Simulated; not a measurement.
The gradient vanishes at this geometry of FH2S (charge -1), reached from a start meant as [SH2F]−, here in pieces H2S + F (point group C2v).

```xyz
4

S     -1.2553     0.0000     0.0000
H     -0.1502     0.0000     0.8413
H     -0.1502     0.0000    -0.8413
F      1.5557     0.0000     0.0000
```
Charge -1, spin multiplicity 1.

Question: A frequency calculation with PBE/def2-TZVPD, restricted follows. What does it show?

Answer: First-order saddle, 708i cm⁻¹. Modes (cm⁻¹): 708i, 242, 618, 860, 2251, 2407. The lowest imaginary mode moves mainly H2, H3. Stepping along it and relaxing lowers the energy by 104.8 kJ/mol: it rearranges (broken S1–H3, formed H3–F4) into the hydrogen-bonded pieces HS + HF, with an H2–S1···H3 angle of 94°, and the point group is then Cs (minimum). At the first point: Which piece holds the charge is not read from the run.
